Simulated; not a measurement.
```yaml
crystal:
  periodic: [false, false, false]
  atoms:
    - {symbol: C, position_ang: [-1.864155, 3.052518, -1.838547]}
    - {symbol: Sn, position_ang: [0.186009, -0.334791, -2.582020]}
    - {symbol: N, position_ang: [0.162787, -2.423276, 0.640606]}
    - {symbol: Si, position_ang: [1.357855, -1.538487, 3.509764]}
    - {symbol: H, position_ang: [-3.805084, 2.586238, -1.331851]}
    - {symbol: H, position_ang: [-0.979726, 4.052828, -0.269596]}
    - {symbol: H, position_ang: [-1.868054, 4.275394, -3.497021]}
    - {symbol: H, position_ang: [-1.224446, -2.213803, -4.800496]}
    - {symbol: H, position_ang: [3.252610, 0.307436, -3.396166]}
    - {symbol: H, position_ang: [-0.392982, -4.232503, 0.412905]}
    - {symbol: H, position_ang: [2.051602, 1.181709, 3.284537]}
    - {symbol: H, position_ang: [-0.501913, -1.814219, 5.609978]}
    - {symbol: H, position_ang: [3.664044, -2.965182, 4.285685]}
basis:
  gaussian: {orbitals: def2-SVP, fitting: {mean_field: def2-universal-jkfit}}
total_charge: 1
magnetization: {spin_polarized: true, initial_magnetization: 1}
hamiltonian: {xc: {name: r2SCAN0}, dispersion: d4}
```

```sh
$ dft run in.yaml --threads 4 --pin off --events-out ev --progress --plain --max-ram 10444MiB
```

Shortened log:

```
Functional definition: r2SCAN0
660 factors; integrals over basis functions are off by at most 6.0e-1 eV
mean field evaluation 1: about -16273.1457 eV, gradient 7.9e1 eV
mean field evaluation 2: about -15906.5585 eV, gradient 9.5e1 eV
mean field evaluation 4: about -15944.3140 eV, gradient 1.4e2 eV
mean field evaluation 8: about -16325.8926 eV, gradient 1.6e1 eV
mean field evaluation 16: about -16333.5432 eV, gradient 7.9e-2 eV
mean field evaluation 128: about -16333.5354 eV, gradient 6.2e-1 eV
mean field evaluation 160: about -16331.9252 eV, gradient 1.9e0 eV
mean field -16333.54363526 eV, -600.2466573224 hartree, gradient 6.0e-6 eV, S^2 6.313991; 12 other end points of the search recorded, 0 dependent functions left out
reference -16333.54365985 eV, -600.2466582260 hartree; 29, 28 occupied and 88, 89 virtual orbitals, 660 factors
Total energy: -16333.61462882 eV, -600.2492662875 hartree
```

(1) What is wrong with this run?

Answers

(1) The coordinates are in bohr but typed as ångström. Self-consistency was reached. The result belongs to that input, not to the molecule as meant.
